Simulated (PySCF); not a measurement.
## Spin states and ions at one geometry of [Pb(CH3)3]+

PySCF 2.14.0, RKS B3LYP, Pb def2-SVP with ECP60, C def2-SVP, H def2-SVP; non-relativistic Hamiltonian with scalar-relativistic core potentials where named; density fitting; no spin-orbit coupling; singlets restricted, open shells unrestricted. The geometry is relaxed for charge +1, singlet, vacuum (a saddle point, kept by symmetry):

```xyz
13

Pb    0.0000    0.0000   -0.6081
C     2.2515    0.0000   -0.6276
H     2.5526    0.0000   -1.6863
H     2.6000    0.9111   -0.1252
H     2.6000   -0.9112   -0.1252
C    -1.1258    1.9499   -0.6276
H    -1.2763    2.2106   -1.6863
H    -2.0890    1.7961   -0.1252
H    -0.5109    2.7072   -0.1252
C    -1.1258   -1.9499   -0.6276
H    -1.2763   -2.2106   -1.6863
H    -0.5109   -2.7072   -0.1252
H    -2.0891   -1.7960   -0.1252
```

Energies count from the relaxed state; an electron taken off or put on is at rest in vacuum. Charges and spins are Mulliken's.

**Question.** Order these states by energy, lowest first.
A. charge 0, doublet, vacuum
B. charge +1, singlet, vacuum
C. charge +2, doublet, vacuum
D. charge +1, triplet, vacuum

**Answer.** A (-5.51 eV), B (0.00 eV), D (3.82 eV), C (14.78 eV).

**Question.** How do charge and spin on the first atom follow?

**Answer.** 
```tsv
state	spin squared	charge on Pb1 (e)	spin on Pb1 (e)	dipole about the centre of mass (D)
charge +1, singlet, vacuum	0.00	0.75	0.00	0.13
charge +1, triplet, vacuum	2.00	0.32	1.21	1.75
charge +2, doublet, vacuum	0.75	0.94	0.22	1.56
charge 0, doublet, vacuum	0.75	0.13	1.06	0.23
```

With an electron taken off (doublet) the charges change, summed by element, by Pb +0.20 e, C +0.15 e, H +0.65 e. The vertical ionisation energy is 14.78 eV, against −ε(HOMO) = 12.64 eV of the relaxed state. The level lies 2.1 eV too high, as is usual for semilocal functionals and global hybrids, which keep a self-interaction error.

With an electron put on (doublet) the charges change, summed by element, by Pb -0.61 e, C +0.09 e, H -0.48 e. The vertical electron affinity is 5.51 eV, against −ε(LUMO) = 7.61 eV of the relaxed state.

Open shells may have lower solutions than those found.

Time and hardware: 5 timed runs behind this (inputs of 13 atoms) needed 3.8 to 45 s of wall time each (median 10 s), on 2 threads of Intel Xeon 6975P-C (Granite Rapids). The hosts were shared, so the times are rough.
